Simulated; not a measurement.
Species: the krypton ion Kr3+. Configuration: [Ar] 3d(3/2: 4, 5/2: 5) 4s2 4p(1/2: 2, 3/2: 2) (not the ground configuration). All-electron calculation, Dirac Kohn-Sham, relativistic LDA (MacDonald-Vosko exchange, VWN5 correlation), spin-unpolarised, spherical densities, finite nucleus; Fermi nuclear charge, rms radius 4.1884 fm. Program: a radial shooting solver on a logarithmic mesh with Libxc functionals.

Normalised radial functions P(r) = r R(r) (large component), r in bohr:

```
   r/bohr * 3d5/2, o 4s1/2, + 4p1/2 (the largest magnitude, 1.36, reaches the edge; | marks zero, & curves that meet)
 0.001585                             &o
 0.001816                             &o
 0.002064                             &o
 0.002346                             &o
 0.002688                             &o
 0.003055                             &o
 0.003472                             &o
 0.003977                             & o
 0.004521                             & o
 0.005138                             & o
 0.005886                             & o
  0.00669                             & o
 0.007604                             &  o
 0.008711                             &  o
 0.009901                             &  o
  0.01125                             &  o
  0.01289                             *+ o
  0.01465                             *+  o
  0.01665                             *+  o
  0.01908                             *+  o
  0.02169                             *+  o
  0.02465                             * + o
  0.02824                             * +o
  0.03209                             * +o
  0.03648                             |* &
  0.04179                             |*o+
   0.0475                             |&  +
  0.05398                             o*  +
  0.06185                            o| *  +
  0.07029                          o  |  * +
  0.07989                         o   |  *  +
  0.09153                        o    |    *+
    0.104                       o     |     &
   0.1182                       o     |    +  *
   0.1355                       o     |   +     *
    0.154                        o    |  +        *
    0.175                         o   |+            *
   0.2005                           o+|                *
   0.2278                          +  |o                  *
    0.259                        +    |   o                 *
   0.2967                      +      |      o                 *
   0.3372                    +        |        o                *
   0.3832                    +        |         o                *
   0.4391                     +       |         o                *
    0.499                      +      |       o                 *
   0.5672                         +   |   o                   *
   0.6498                            o+                    *
   0.7385                       o     |   +             *
   0.8394                  o          |        +     *
   0.9616              o              |          * +
    1.093           o                 |       *       +
    1.242          o                  |     *          +
    1.423          o                  |   *             +
    1.617             o               | *              +
    1.838               o             |*             +
    2.106                   o         |*          +
    2.394                      o      *        +
    2.721                         o   *     +
    3.117                           o *   +
    3.543                            o* +
    4.026                             &+
    4.613                             &
    5.243                             &
```

3d5/2: eigenvalue -135.81 eV, 0 radial nodes, <r> = 0.540 bohr, 90 % of the charge inside 0.878 bohr. 4s1/2: eigenvalue -62.659 eV, 3 radial nodes at r = 0.0532, 0.216, 0.636 bohr, <r> = 1.42 bohr, 90 % of the charge inside 2.07 bohr. 4p1/2: eigenvalue -46.863 eV, 2 radial nodes at r = 0.191, 0.648 bohr, <r> = 1.58 bohr, 90 % of the charge inside 2.34 bohr.

Time and hardware: the run behind this took 0.12 s on one thread (processor not recorded).
